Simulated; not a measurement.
A set of 12 reactions (hydrolysis), with CCSD(T)/CBS values in kJ/mol:

| reaction | ΔE |
| --- | --- |
| `O[SiH](F)[O][GaH2]` + H₂O → `O[SiH](O)F` + `[OH][GaH2]` | 24.5 |
| `OC(F)([SiH3])[SiH3]` + H₂O → `OC(O)(F)[SiH3]` + SiH₄ | 5.7 |
| `CC(O)(Cl)I` + H₂O → `CC(O)(O)Cl` + HI | 3.0 |
| `CC(N)=[Se]` + H₂O → `NC(O)=[Se]` + CH₄ | -14.6 |
| `[NH]=[Nb]([OH])([Cl])[Cl]` + H₂O → `[NH]=[Nb]([OH])([OH])[Cl]` + HCl | 65.9 |
| `N#CC[BH][GaH2]` + H₂O → `O[BH][GaH2]` + `CC#N` | -121.1 |
| `B[CH2][Al]([OH])[Cl]` + H₂O → `[OH][Al]([OH])[Cl]` + `BC` | -88.4 |
| `OC=C=[CH][InH2]` + H₂O → `[OH][InH2]` + `C=C=CO` | -38.9 |
| `C[O][Ti]([NH2])([O]C)[O]C` + H₂O → `C[O][Ti]([OH])([O]C)[O]C` + NH₃ | -52.7 |
| `NCC(O)O` + H₂O → `OCC(O)O` + NH₃ | 17.1 |
| `[NH2][Zn][CH2]O` + H₂O → `[NH2][Zn][OH]` + CH₃OH | -70.3 |
| `C[O][Ga]([SH])[Cl]` + H₂O → `[OH][Ga]([SH])[Cl]` + CH₃OH | 1.2 |

Computed with an electronic-structure code on PBE0-D4/def2-TZVP structures; ΔE is electronic, products minus reactants. CBS: MP2 limit from def2 TZ/QZ plus the TZ coupled-cluster correction, frozen cores. This one scheme is used for every species. DFT in def2-TZVPP. B3LYP here is the variant with VWN-RPA as its local correlation; programs differ in this. Elements past krypton have def2 core potentials. For Ga, I, In, Nb, Se, Ti outer-core shells are correlated without core-valence functions, which leaves a few kJ/mol of doubt a bond. Scalar relativity is left out up to krypton. Each species was taken in one conformer, which may not be the lowest. Close contacts that the SMILES don't draw, and that count in the energies: Ga···O 2.28 Å in `O[SiH](F)[O][GaH2]`.

Question: Give the mean, mean absolute and largest difference (level minus CCSD(T)/CBS, kJ/mol) for: PBE-D4, PBE0-D4, ωB97M-V, B2PLYP, PBE0, B3LYP, HF/def2-TZVPP, CCSD/def2-TZVPP, CCSD(T)/def2-TZVPP, HF/def2-QZVPP, MP2/def2-QZVPP, SCS-MP2/def2-QZVPP, MP2/CBS(def2), CCSD/CBS(def2). (Estimate.)

Answer: The calculation gave: 
```tsv
level	mean	mean absolute	largest
PBE-D4	-3.0	5.8	-14.8
PBE0-D4	-2.9	5.5	-13.6
ωB97M-V	-6.4	7.0	-18.5
B2PLYP	-8.6	8.6	-14.1
PBE0	-6.1	7.3	-16.2
B3LYP	-12.0	12.0	-18.2
HF/def2-TZVPP	-18.2	18.2	-43.5
CCSD/def2-TZVPP	-5.8	6.1	-19.7
CCSD(T)/def2-TZVPP	-3.7	4.3	-13.4
HF/def2-QZVPP	-18.1	18.1	-42.2
MP2/def2-QZVPP	2.1	3.1	10.5
SCS-MP2/def2-QZVPP	-2.4	3.2	-8.2
MP2/CBS(def2)	3.6	3.9	15.8
CCSD/CBS(def2)	-2.1	2.1	-6.4
```

The largest T1 diagnostic in the set is 0.022, for `C[O][Ti]([NH2])([O]C)[O]C` (customary mark 0.02).

CCSD(T)/CBS is a level of theory with its own doubt, and the functionals carry their triple-zeta basis error, so these figures describe this set and don't rank the functionals.

Wall times of runs on species here (2 to 19 atoms): PBE-D4/def2-TZVPP single point (35 runs), 0.25 to 13 s each on 2 to 5 threads, plus one NVIDIA H100 GPU for 2 of the runs; CCSD(T)/def2-QZVPP single point (14 runs), 0.95 to 87 s each on 2 to 4 threads, plus one NVIDIA H100 GPU for 6 of the runs; MP2/def2-QZVPP single point (19 runs), 7 to 54 s each on 2 to 5 threads, plus one NVIDIA H100 GPU for 2 of the runs; PBE0-D4/def2-TZVP vibrational analysis (30 runs), 0.8 s to 3.1 min each on 2 to 4 threads. They ran on various AMD EPYC, Arm Neoverse and Intel Xeon processors (where recorded). Some hosts and some GPUs were shared, and the program was a development build.
